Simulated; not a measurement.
Consider the redistribution: `O[SiH2][SnH2][SiH3]` + `[CH3][Al]([OH])[OH]` → `O[SiH2][Al]([OH])[OH]` + `[CH3][SnH2][SiH3]`.

Program: an electronic-structure code. Geometries: PBE0-D4/def2-TZVP. ΔE: electronic, gas phase. CCSD(T)/CBS adds triple-zeta CCSD(T) − MP2 to the extrapolated MP2 energy (def2 sets, frozen cores). DFT in def2-TZVPP. Elements past krypton have def2 core potentials. For Sn outer-core shells are correlated without core-valence functions, which leaves a few kJ/mol of doubt a bond. One conformer a species, not always the lowest.

Q: Is it downhill or uphill in electronic energy at CCSD(T)/CBS, and by how much? (Best estimate.)

A: The calculation gave: Uphill: ΔE = +11.0 kcal/mol.

Q: What do these levels give: r2SCAN-D4, PBE0-D4, B2PLYP, PBE0, MP2/def2-TZVPP, HF/CBS(def2)? (Estimate.)

A: The calculation gave: r2SCAN-D4 12.2, PBE0-D4 11.1, B2PLYP 11.3, PBE0 11.0, MP2/def2-TZVPP 11.4, HF/CBS(def2) 11.0 kcal/mol.

Largest T1 diagnostic among the species: 0.013.

Wall times of runs on species here: CCSD(T)/def2-TZVPP single point (4 runs), 37 s to 3.1 min each. They ran on 4 threads of various Arm Neoverse and Intel Xeon processors (where recorded). Some shared hosts; development build.
